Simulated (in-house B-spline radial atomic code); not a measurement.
Successive ionisation energies of bohrium; each step leads to the configuration of the next row (after the last: [Rn] 5f7). NIST's values go from ground level to ground level; the uncertainty of those that are theory runs from under 0.1 % in few-electron ions to several per cent in heavy many-electron ones. Computed with an all-electron radial atomic-structure program (B-spline basis): non-relativistic Hartree-Fock, average of the configuration, point nuclei.

This level leaves out relativity, spin-orbit splitting included, which matters for heavy ions.

| ion | configuration | ionisation energy (eV) | tabulated value (eV) | tabulated kind | computed minus tabulated (eV) | highest orbital | largest mean radius (bohr) |
| --- | --- | --- | --- | --- | --- | --- | --- |
| Bh | [Rn] 5f14 6d5 7s2 | 10.9 | 7.7 | semi-empirical | 3.2 | 7s | 4.0274 |
| Bh+ | [Rn] 5f14 6d4 7s2 | ? | ? | semi-empirical | ? | ? | ? |
| Bh2+ | [Rn] 5f14 6d4 7s1 | 19.7 | 26.7 | semi-empirical | -7.0 | 7s | 3.2766 |
| Bh3+ | [Rn] 5f14 6d4 | 37.1 | 37.3 | semi-empirical | -0.2 | 6d | 1.8446 |
| Bh4+ | [Rn] 5f14 6d3 | 49.2 | 49 | semi-empirical | 0.2 | 6d | 1.7771 |
| Bh5+ | [Rn] 5f14 6d2 | 62.0 | 62.1 | semi-empirical | -0.1 | 6d | 1.7203 |
| Bh6+ | [Rn] 5f14 6d1 | 75.3 | 74.9 | semi-empirical | 0.4 | 6d | 1.6713 |
| Bh7+ | [Rn] 5f14 | ? | ? | tabulated theory | ? | ? | ? |
| Bh8+ | [Rn] 5f13 | 172.9 | 148 | tabulated theory | 24.9 | 6p | 1.3266 |
| Bh9+ | [Rn] 5f12 | 198.1 | 178 | tabulated theory | 20.1 | 6p | 1.2959 |
| Bh10+ | [Rn] 5f11 | ? | ? | tabulated theory | ? | ? | ? |
| Bh11+ | [Rn] 5f10 | 250.7 | 228 | tabulated theory | 22.7 | 6p | 1.2417 |
| Bh12+ | [Rn] 5f9 | 278.1 | 255 | tabulated theory | 23.1 | 6p | 1.2175 |
| Bh13+ | [Rn] 5f8 | 306.1 | 281 | tabulated theory | 25.1 | 6p | 1.1948 |

Fill in the row of Bh+.

ionisation energy (eV): 12.6; tabulated value (eV): 17.5; computed minus tabulated (eV): -4.9; highest orbital: 7s; largest mean radius (bohr): 3.4868.

Fill in the row of Bh7+.

ionisation energy (eV): 148.4; tabulated value (eV): 134; computed minus tabulated (eV): 14.4; highest orbital: 6p; largest mean radius (bohr): 1.3602.

Fill in the row of Bh10+.

ionisation energy (eV): 224.0; tabulated value (eV): 198; computed minus tabulated (eV): 26.0; highest orbital: 6p; largest mean radius (bohr): 1.2677.

Where is the largest jump?

From Bh6+ to Bh7+, by a factor of 1.97 (75.305 to 148.44 eV); the highest orbital goes from 6d to 6p.

How far is this level of theory from the measured and semi-empirical values?

Over those 7 rows the differences run from -7.01 to +3.18 eV (mean absolute value 2.3 eV). The calculation leaves out relativity, correlation and, in open shells, the multiplet splittings that an average leaves out.

Cost: 15 timed runs behind this needed 0.11 to 0.18 s of wall time each (median 0.14 s), on one thread (processor not recorded).
